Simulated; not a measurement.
Charge is removed step by step from the 6p (averaged over the sub-levels emptied) level of neutral polonium, starting from [Hg] 6p4. Method: Dirac Kohn-Sham, BLYP, spin-unpolarised, spherical densities, point nucleus; open shells are shared between the two j in proportion to 2j + 1; computed with a radial shooting solver on a logarithmic mesh with Libxc functionals.

| removed (e) | E - E(0) (eV) | eigenvalue (eV) | E minus straight line (eV) |
|---|---|---|---|
| 0 | 0.000 | -5.660 | 0.000 |
| 0.125 | 0.761 | -6.522 | -0.397 |
| 0.25 | 1.631 | -7.403 | -0.684 |
| 0.375 | 2.613 | -8.303 | -0.861 |
| 0.5 | 3.708 | -9.219 | -0.924 |
| 0.625 | 4.918 | -10.152 | -0.871 |
| 0.75 | 6.246 | -11.100 | -0.701 |
| 0.875 | 7.694 | -12.063 | -0.411 |
| 1 | 9.263 | -13.041 | 0.000 |

Removing the whole electron costs 9.263 eV by Delta-SCF, against 5.660 eV from minus the eigenvalue at the starting occupation. Slater's transition state (half an electron removed) gives 9.219 eV. Integrating minus the eigenvalue over the occupation (Janak's theorem) gives 9.263 eV. The mean slope of the eigenvalue, de/dn, is 7.38 eV per electron. Ionisation energy of Po in the NIST Atomic Spectra Database: 8.418 eV (measured).

Beside tabulated values, note that spin-unpolarised runs miss the spin-polarisation part of the exchange energy of open shells.

Timing: 9 timed runs behind this needed 0.18 to 0.21 s of wall time each (median 0.18 s), on one thread (processor not recorded).
